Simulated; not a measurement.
`OB(Cl)CCl` + `O=C/C=C\O` → `O[B-]1(Cl)OC=CC=[O+]1` + `CCl`  (ligand exchange at a B–C bond)

Gas-phase electronic energies from the program, PBE0-D4/def2-TZVP geometries. CCSD(T)/CBS is the MP2 limit (def2-TZVPP, def2-QZVPP) plus CCSD(T) − MP2 in def2-TZVPP, frozen cores. This one scheme is used for every species. Functionals use def2-TZVPP. One conformer a species, not always the lowest.

```json
{"level": "ωB97M-V", "ΔE (kJ/mol)": "-109.9"}
{"level": "B2PLYP", "ΔE (kJ/mol)": "-103.3"}
{"level": "revPBE", "ΔE (kJ/mol)": "-81.4"}
{"level": "BHLYP", "ΔE (kJ/mol)": "-112.8"}
```

Q: What does CCSD(T)/CBS give? (Best estimate.)

A: The calculation gave: -107.8 kJ/mol. The listed levels differ from it by -2.1, 4.5, 26.4, -5.0 kJ/mol.

Largest T1 diagnostic among the species: 0.018.

From PBE to PBE0 (25 % exact exchange), in def2-TZVPP and without D4, ΔE moves by −13.3 kJ/mol. The D4 term adds −8.1 kJ/mol with B3LYP and −4.6 kJ/mol with PBE0; it sums over pairs of atoms, weighted by their polarisabilities, and B3LYP, whose exchange is more repulsive, gets the larger term. In def2-TZVPP, CCSD(T) changes the Hartree–Fock value by +15.5 kJ/mol (the triples alone add +1.9 kJ/mol) and MP2 changes it by +15.5 kJ/mol.

B3LYP here is the variant with VWN-RPA as its local correlation; programs differ in this.

CCSD(T)/CBS has its own doubt, a few kJ/mol and more with outer-core shells, so smaller differences from it don't rank the levels.

Wall-clock times of runs on species here (5 to 12 atoms): PBE0-D4/def2-TZVPP single point (4 runs), 1.3 to 5.5 s each; wB97M-V/def2-TZVPP single point (4 runs), 4.9 to 20 s each; PBE0-D4/def2-TZVP relaxation (4 runs), 6.5 to 75 s each; PBE0-D4/def2-TZVP vibrational analysis (4 runs), 16 s to 3.5 min each. They ran on 2 to 8 threads of AMD EPYC 7B13 or Arm Neoverse V1 (where recorded). Some hosts were shared with other jobs. The program was a development build.
